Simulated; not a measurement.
Relaxation of trisilylamine (intended: SMILES [SiH3]N([SiH3])[SiH3]; every atom displaced at random, sigma 0.40 A). Method: PBE0/def2-TZVP, restricted.

Input:
```yaml
crystal:
  periodic: [false, false, false]
  atoms:
    - { symbol: Si, position_ang: [0.584, 1.8738, 0.3977] }
    - { symbol: N, position_ang: [-0.4164, -0.0036, -0.4597] }
    - { symbol: Si, position_ang: [-1.7552, -0.5655, -0.5279] }
    - { symbol: Si, position_ang: [0.8573, -1.0054, -0.0137] }
    - { symbol: H, position_ang: [-0.1799, 2.1708, -0.5451] }
    - { symbol: H, position_ang: [0.082, 1.8021, 1.9975] }
    - { symbol: H, position_ang: [1.1053, 1.0317, 0.546] }
    - { symbol: H, position_ang: [-2.4148, 0.0585, -1.1906] }
    - { symbol: H, position_ang: [-0.9905, -0.8439, -1.4813] }
    - { symbol: H, position_ang: [-1.9923, -1.4062, 0.3168] }
    - { symbol: H, position_ang: [1.4231, -1.2053, 1.536] }
    - { symbol: H, position_ang: [0.8057, -2.01, -0.7495] }
    - { symbol: H, position_ang: [2.8917, 0.103, 0.1738] }
basis:
  gaussian: { orbitals: def2-TZVP }
hamiltonian:
  xc: pbe0
magnetization:
  spin_polarized: false
relax:
  f_tol: 0.004
  max_steps: 150
  escape_saddle: false
```

Output:

```
[...]
the calculation of the forces begins
reference -25260.35200137 eV, -928.3008139689 hartree; 29, 29 occupied and 167, 167 virtual orbitals, 1355 factors
relax step   9: F+E_penalty+E_count = -25260.35196103 eV  Δ(F+E_penalty+E_count) = -7.446e-3 eV  max|allowed force component| = 7.295e-2 eV/Å  Δτ_max = 0.1499 Å  (26 SCF iters, accepted)
these checks for a lower state are left out or cut short: starts, cluster_reference, orbital_swaps, neighbouring_geometries, increment
integrals: 0.13 GiB planned
1355 factors; their error is unknown
mean field: 1.20 GiB planned
mean field -25260.35473238 eV, -928.3009143314 hartree, gradient 2.5e-5 eV, S^2 0.000000; 0 other end points of the search recorded, 0 dependent functions left out
the calculation of the forces begins
reference -25260.35477276 eV, -928.3009158155 hartree; 29, 29 occupied and 167, 167 virtual orbitals, 1355 factors
relax step  10: F+E_penalty+E_count = -25260.35473238 eV  Δ(F+E_penalty+E_count) = -2.771e-3 eV  max|allowed force component| = 4.678e-2 eV/Å  Δτ_max = 0.0427 Å  (26 SCF iters, accepted)
these checks for a lower state are left out or cut short: starts, cluster_reference, orbital_swaps, neighbouring_geometries, increment
integrals: 0.13 GiB planned
1355 factors; their error is unknown
mean field: 1.19 GiB planned
mean field -25260.35842665 eV, -928.3010500934 hartree, gradient 9.0e-6 eV, S^2 0.000000; 0 other end points of the search recorded, 0 dependent functions left out
the calculation of the forces begins
reference -25260.35846703 eV, -928.3010515775 hartree; 29, 29 occupied and 167, 167 virtual orbitals, 1355 factors
relax step  11: F+E_penalty+E_count = -25260.35842665 eV  Δ(F+E_penalty+E_count) = -3.694e-3 eV  max|allowed force component| = 6.443e-3 eV/Å  Δτ_max = 0.0692 Å  (26 SCF iters, accepted)
these checks for a lower state are left out or cut short: starts, cluster_reference, orbital_swaps, neighbouring_geometries, increment
integrals: 0.13 GiB planned
1355 factors; their error is unknown
mean field: 1.19 GiB planned
mean field evaluation 96: about -25260.3598 eV, gradient 1.2e-4 eV
mean field -25260.35981167 eV, -928.3011009920 hartree, gradient 1.6e-5 eV, S^2 0.000000; 0 other end points of the search recorded, 0 dependent functions left out
the calculation of the forces begins
reference -25260.35985196 eV, -928.3011024727 hartree; 29, 29 occupied and 167, 167 virtual orbitals, 1355 factors
relax step  12: F+E_penalty+E_count = -25260.35981167 eV  Δ(F+E_penalty+E_count) = -1.385e-3 eV  max|allowed force component| = 8.137e-2 eV/Å  Δτ_max = 0.1248 Å  (26 SCF iters, accepted)
these checks for a lower state are left out or cut short: starts, cluster_reference, orbital_swaps, neighbouring_geometries, increment
integrals: 0.13 GiB planned
1355 factors; their error is unknown
mean field: 1.20 GiB planned
mean field -25260.36083923 eV, -928.3011387540 hartree, gradient 2.5e-5 eV, S^2 0.000000; 0 other end points of the search recorded, 0 dependent functions left out
the calculation of the forces begins
reference -25260.36087953 eV, -928.3011402353 hartree; 29, 29 occupied and 167, 167 virtual orbitals, 1355 factors
relax step  13: F+E_penalty+E_count = -25260.36083923 eV  Δ(F+E_penalty+E_count) = -1.028e-3 eV  max|allowed force component| = 3.900e-2 eV/Å  Δτ_max = 0.0186 Å  (27 SCF iters, accepted)
these checks for a lower state are left out or cut short: starts, cluster_reference, orbital_swaps, neighbouring_geometries, increment
integrals: 0.13 GiB planned
1355 factors; their error is unknown
mean field: 1.20 GiB planned
mean field -25260.36057489 eV, -928.3011290397 hartree, gradient 2.4e-5 eV, S^2 0.000000; 0 other end points of the search recorded, 0 dependent functions left out
the calculation of the forces begins
reference -25260.36061516 eV, -928.3011305198 hartree; 29, 29 occupied and 167, 167 virtual orbitals, 1355 factors
relax step  14: F+E_penalty+E_count = -25260.36057489 eV  Δ(F+E_penalty+E_count) = +2.643e-4 eV  max|allowed force component| = 1.257e-1 eV/Å  Δτ_max = 0.0197 Å  (27 SCF iters, rejected (line search))
these checks for a lower state are left out or cut short: starts, cluster_reference, orbital_swaps, neighbouring_geometries, increment
integrals: 0.13 GiB planned
1355 factors; their error is unknown
mean field: 1.20 GiB planned
mean field -25260.36106015 eV, -928.3011468728 hartree, gradient 2.4e-5 eV, S^2 0.000000; 0 other end points of the search recorded, 0 dependent functions left out
the calculation of the forces begins
reference -25260.36110044 eV, -928.3011483535 hartree; 29, 29 occupied and 167, 167 virtual orbitals, 1355 factors
relax step  15: F+E_penalty+E_count = -25260.36106015 eV  Δ(F+E_penalty+E_count) = -2.209e-4 eV  max|allowed force component| = 2.814e-3 eV/Å  Δτ_max = 0.0097 Å  (27 SCF iters, accepted)
these checks for a lower state are left out or cut short: starts, cluster_reference, orbital_swaps, neighbouring_geometries, increment
integrals: 0.13 GiB planned
1355 factors; their error is unknown
mean field: 1.19 GiB planned
mean field -25260.36119213 eV, -928.3011517229 hartree, gradient 2.5e-5 eV, S^2 0.000000; 0 other end points of the search recorded, 0 dependent functions left out
the calculation of the forces begins
reference -25260.36123239 eV, -928.3011532027 hartree; 29, 29 occupied and 167, 167 virtual orbitals, 1355 factors
relax step  16: F+E_penalty+E_count = -25260.36119213 eV  Δ(F+E_penalty+E_count) = -1.320e-4 eV  max|allowed force component| = 7.866e-3 eV/Å  Δτ_max = 0.0229 Å  (26 SCF iters, accepted)
these checks for a lower state are left out or cut short: starts, cluster_reference, orbital_swaps, neighbouring_geometries, increment
integrals: 0.13 GiB planned
1355 factors; their error is unknown
mean field: 1.19 GiB planned
mean field evaluation 128: about -25260.2552 eV, gradient 7.1e-1 eV
mean field -25260.36120931 eV, -928.3011523544 hartree, gradient 2.4e-5 eV, S^2 0.000000; 0 other end points of the search recorded, 0 dependent functions left out
the calculation of the forces begins
reference -25260.36124957 eV, -928.3011538337 hartree; 29, 29 occupied and 167, 167 virtual orbitals, 1355 factors
relax step  17: F+E_penalty+E_count = -25260.36120931 eV  Δ(F+E_penalty+E_count) = -1.718e-5 eV  max|allowed force component| = 6.673e-3 eV/Å  Δτ_max = 0.0201 Å  (26 SCF iters, accepted)
these checks for a lower state are left out or cut short: starts, cluster_reference, orbital_swaps, neighbouring_geometries, increment
integrals: 0.13 GiB planned
1355 factors; their error is unknown
mean field: 1.20 GiB planned
mean field -25260.36122884 eV, -928.3011530722 hartree, gradient 1.8e-5 eV, S^2 0.000000; 0 other end points of the search recorded, 0 dependent functions left out
the calculation of the forces begins
reference -25260.36126910 eV, -928.3011545514 hartree; 29, 29 occupied and 167, 167 virtual orbitals, 1355 factors
relax step  18: F+E_penalty+E_count = -25260.36122884 eV  Δ(F+E_penalty+E_count) = -1.953e-5 eV  max|allowed force component| = 3.169e-3 eV/Å  Δτ_max = 0.0037 Å  (21 SCF iters, accepted)
integrals: 0.13 GiB planned
1355 factors; their error is unknown
mean field: 1.20 GiB planned
mean field -25260.36122884 eV, -928.3011530722 hartree, gradient 1.8e-5 eV, S^2 0.000000; 1 other end points of the search recorded, 0 dependent functions left out
the calculation of the forces begins
reference -25260.36126910 eV, -928.3011545514 hartree; 29, 29 occupied and 167, 167 virtual orbitals, 1355 factors
Total energy: -25260.36126910 eV, -928.3011545514 hartree
Atom 0 at     0.175022     1.655154     0.495206 Å, force    -0.001490    -0.001369    -0.000259 eV/Å
Atom 1 at    -0.000719     0.000003     0.000047 Å, force     0.003169    -0.000908     0.000609 eV/Å
Atom 2 at    -1.509679    -0.556107    -0.655063 Å, force    -0.000107     0.000921     0.000655 eV/Å
Atom 3 at     1.334371    -1.099020     0.159798 Å, force    -0.001134     0.000530    -0.000941 eV/Å
Atom 4 at    -0.045210     2.589468    -0.640251 Å, force    -0.000410     0.000626    -0.000509 eV/Å
Atom 5 at    -0.784071     2.005104     1.576167 Å, force    -0.000440     0.000505    -0.000005 eV/Å
Atom 6 at     1.564224     1.819418     1.001696 Å, force     0.000500     0.000299     0.000362 eV/Å
Atom 7 at    -2.443473     0.602089    -0.658746 Å, force    -0.000233     0.000443    -0.000267 eV/Å
Atom 8 at    -1.348124    -1.058244    -2.045269 Å, force     0.000144    -0.000130    -0.000036 eV/Å
Atom 9 at    -2.090273    -1.649873     0.167946 Å, force    -0.000156    -0.000257     0.000216 eV/Å
Atom 10 at     1.763527    -1.231743     1.577177 Å, force    -0.000098    -0.000432     0.000599 eV/Å
Atom 11 at     0.878217    -2.424109    -0.339752 Å, force     0.000228     0.000057    -0.000159 eV/Å
Atom 12 at     2.506188    -0.652140    -0.638955 Å, force     0.000028    -0.000287    -0.000266 eV/Å
Dipole moment:     0.000061     0.000095     0.000096 e Å
```

Vibrations at the relaxed geometry, end of the output:

```
Atom 5 at    -0.784072     2.005104     1.576167 Å, force    -0.000463     0.000511    -0.000041 eV/Å
Atom 6 at     1.564224     1.819418     1.001696 Å, force     0.000493     0.000211     0.000336 eV/Å
Atom 7 at    -2.443473     0.602089    -0.658746 Å, force    -0.000299     0.000451    -0.000282 eV/Å
Atom 8 at    -1.348124    -1.058244    -2.045269 Å, force     0.000273    -0.000098    -0.000014 eV/Å
Atom 9 at    -2.090273    -1.649873     0.167946 Å, force    -0.000042    -0.000247     0.000295 eV/Å
Atom 10 at     1.763527    -1.231743     1.577177 Å, force    -0.000030    -0.000517     0.000597 eV/Å
Atom 11 at     0.878217    -2.424109    -0.339752 Å, force     0.000225     0.000065    -0.000139 eV/Å
Atom 12 at     2.506188    -0.652141    -0.638955 Å, force     0.000111    -0.000422    -0.000272 eV/Å
Dipole moment:     0.000056     0.000095     0.000094 e Å
Vibrations: 81.23 82.40 100.06 161.86 162.18 162.48 492.18 647.65 687.11 687.21 691.12 691.50 740.28 937.29 937.37 939.15 939.69 939.85 955.14 965.32 965.40 1015.02 1016.50 1017.00 2215.31 2215.39 2215.44 2217.70 2217.78 2220.79 2226.20 2226.27 2229.30 cm⁻¹, zero-point energy 2.231665 eV
```

Outcome: the intended bonds are there; minimum. Bonds are judged by distance (1.2 times the sum of covalent radii, 1.32 for bridging hydrogen, 1.5 where pieces are held stiffly; atoms across a flat four-ring of two O, N, S or halogen bridges, and doubly bridged s-block atoms, are not joined).
